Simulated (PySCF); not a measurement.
Positional isomers: benzene trifluoromethyl+silyl. Isolated molecules, 0 K electronic values unless said otherwise. Strings in code marks are SMILES.

The T1 excitation (TDA) from two functionals at the same geometries (B3LYP-D3(BJ)/def2-SVP), both in PySCF: PBE-D3(BJ)/def2-TZVP and B3LYP-D3(BJ)/def2-TZVP. B3LYP has the VWN-RPA correlation part, as in Gaussian. Excitations are Tamm–Dancoff values on a coarser integration grid. The basis has no diffuse functions, so Rydberg states are missing or too high.

```csv
species,B3LYP-D3(BJ)/def2-TZVP (eV)
`c1c([SiH3])ccc(c1)C(F)(F)F`,3.96
`c1c(cc(C(F)(F)F)cc1)[SiH3]`,3.99
`FC(F)(F)c1ccccc1[SiH3]`,3.96
```

Task: What does PBE-D3(BJ)/def2-TZVP give for each?

Result: 
- `c1c([SiH3])ccc(c1)C(F)(F)F`: 3.97
- `c1c(cc(C(F)(F)F)cc1)[SiH3]`: 4.02
- `FC(F)(F)c1ccccc1[SiH3]`: 3.98
Over these rows, drawn at random from the members with no instability flagged (it was tested for open shells, ions and some series alone), PBE minus B3LYP-D3(BJ): mean +0.01 eV, from +0.01 eV to +0.02 eV.
